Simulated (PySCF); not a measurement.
**$^{31}$P chemical shifts**

[PySCF: shielding tensors at PBE0/pcSseg-1 (GIAO); geometry: GFN2-xTB; relativity neglected; one computed conformer; isolated molecule; equivalent nuclei averaged]

Shieldings were converted by a linear fit to measured shifts: $^{31}$P (scatter 18.1 ppm rms vs H3PO4, solution or neat liquid). A few per cent of atoms miss by over 2 rms, more outside the fitted compound classes.

Question: Give the $^{31}$P shifts of `CC[P@H](=O)c1ccncc1`, `Fc1cccc(P[SiH3])c1`.

Answer: 
| compound | environment | δ (ppm) |
| --- | --- | --- |
| CC[P@H](=O)c1ccncc1 | phosphorus bonded to 2 C, O, H | -2.7 |
| Fc1cccc(P[SiH3])c1 | phosphorus bonded to C, Si, H | -131.8 |

Question: Match the shifts 150.2, 20.4, 4.0, -11.6, -143.8, -164.6 ppm to `CC[P@H](=O)c1cccnc1`, `C[Si](C)(C)c1occp1`, `Fc1ccccc1P[SiH3]`, `O=C=Pc1ccc(Cl)cc1`, `O=P1(C[SiH3])C=CCC=C1`, `C=CC1=C([SiH3])C[P@H](=O)C1`.

Answer: 150.2: C[Si](C)(C)c1occp1 (phosphorus bonded to 2 C, in a 5-membered ring); 20.4: C=CC1=C([SiH3])C[P@H](=O)C1 (phosphorus bonded to 2 C, O, H, in a 5-membered ring); 4.0: CC[P@H](=O)c1cccnc1 (phosphorus bonded to 2 C, O, H); -11.6: O=P1(C[SiH3])C=CCC=C1 (phosphorus bonded to 3 C, O, in a 6-membered ring); -143.8: Fc1ccccc1P[SiH3] (phosphorus bonded to C, Si, H); -164.6: O=C=Pc1ccc(Cl)cc1 (phosphorus bonded to 2 C).

Time and hardware: 8 timed runs behind this (PBE0/pcSseg-1 NMR shielding; inputs of 14 to 20 atoms) took 30 s to 2.8 min of wall time each (median 2.2 min), on one thread of Arm Neoverse V1 (where recorded). Some hosts were shared with other jobs.
